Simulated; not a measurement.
Program: an electronic-structure code.

The input (input.yaml):

```yaml
crystal:
  periodic: [false, false, false]
  atoms:
    - { symbol: Ga, position_ang: [-0.034617, -0.24387, -0.226896] }
    - { symbol: O, position_ang: [0.097192, -0.067064, 1.58182] }
    - { symbol: H, position_ang: [-0.777499, 0.021785, 2.000994] }
    - { symbol: "N", position_ang: [1.566291, -0.114788, -1.119045] }
    - { symbol: H, position_ang: [1.662705, -0.547102, -2.041421] }
    - { symbol: H, position_ang: [2.411769, -0.289269, -0.568374] }
    - { symbol: "N", position_ang: [-1.685385, -0.213597, -1.056408] }
    - { symbol: H, position_ang: [-2.478774, -0.615326, -0.54686] }
    - { symbol: H, position_ang: [-1.728343, -0.528185, -2.030988] }
    - { symbol: H, position_ang: [0.064996, 3.109874, 1.995886] }
    - { symbol: H, position_ang: [0.140764, 2.350142, 1.90619] }
basis:
  gaussian: { orbitals: def2-SVP }
hamiltonian:
  xc: revpbe
  dispersion: d4
neb:
  order_check: false
  images: 4
  f_tol: 0.05
  max_iterations: 8
  climbing: false
  final_atoms:
    - { symbol: Ga, position_ang: [0.19234002, 0.88022171, -0.30933024] }
    - { symbol: O, position_ang: [-0.11758259, 0.08275702, 1.7837938] }
    - { symbol: H, position_ang: [-0.96186594, -0.18799593, 1.27422219] }
    - { symbol: "N", position_ang: [1.58668052, -0.0391243, -1.11871978] }
    - { symbol: H, position_ang: [1.55781172, -1.06249351, -1.07071862] }
    - { symbol: H, position_ang: [2.53819908, 0.26061725, -0.88156337] }
    - { symbol: "N", position_ang: [-1.50762955, -0.02830354, -0.40279858] }
    - { symbol: H, position_ang: [-1.53875112, -0.84092424, -1.0319289] }
    - { symbol: H, position_ang: [-2.31276263, 0.56137102, -0.64785312] }
    - { symbol: H, position_ang: [0.20936336, 2.43901393, -0.08348803] }
  initial_path: idpp
```

Launched with:

```bash
$ dft run input.yaml --threads 4 --pin off --max-ram 5120MiB --backend cpu --events-out ev --progress --plain --runs-dir out
```

Question: What does the program answer?

Answer: The program refused the input.

```
Error: invalid value for `neb.final_atoms`: lists 10 atoms but crystal.atoms has 11 — the final endpoint must contain the same atoms in the same order
```

The revPBE-D4/def2-SVP path search behind this (11 atoms in its input) lasted 0.03 s of wall time on 4 threads of Arm Neoverse V2. The host was shared, and the program was a development build.
